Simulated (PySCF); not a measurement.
Species: ortho-P2B10H10, charge 0, multiplicity 1, gas phase. Level: ωB97X-D3(BJ)/def2-SVPD // PBE0-D3(BJ)/def2-SVP (PySCF).  1 Ha = 27.2114 eV.

```csv
state (all at the geometry of the parent),total energy (Ha)
"parent, N electrons",-937.35555
N − 1 electrons,-936.95941
N + 1 electrons,-937.36927
```

The lowest singlet excitation (Tamm–Dancoff, same level and geometry) is 5.99 eV; the HOMO lies at -10.96 eV against the vacuum level. Excitations are Tamm–Dancoff values on a coarser integration grid.

Q: Work out the vertical ionisation energy, the vertical electron affinity and the fundamental gap. How much is the lowest singlet exciton bound, and how far is −ε(HOMO) from the ionisation energy?

A: IE = E(N − 1) − E(N) = 0.39614 Ha = 10.78 eV. EA = E(N) − E(N + 1) = 0.01372 Ha = 0.37 eV. Both are measured against an electron at rest far away. Fundamental gap IE − EA = 10.41 eV. Exciton binding = fundamental gap − S1 = 10.41 − 5.99 = 4.42 eV for the lone molecule; screening in a film lowers it. IE − (−ε(HOMO)) = 10.78 − 10.96 = -0.18 eV, which is zero for the exact functional.
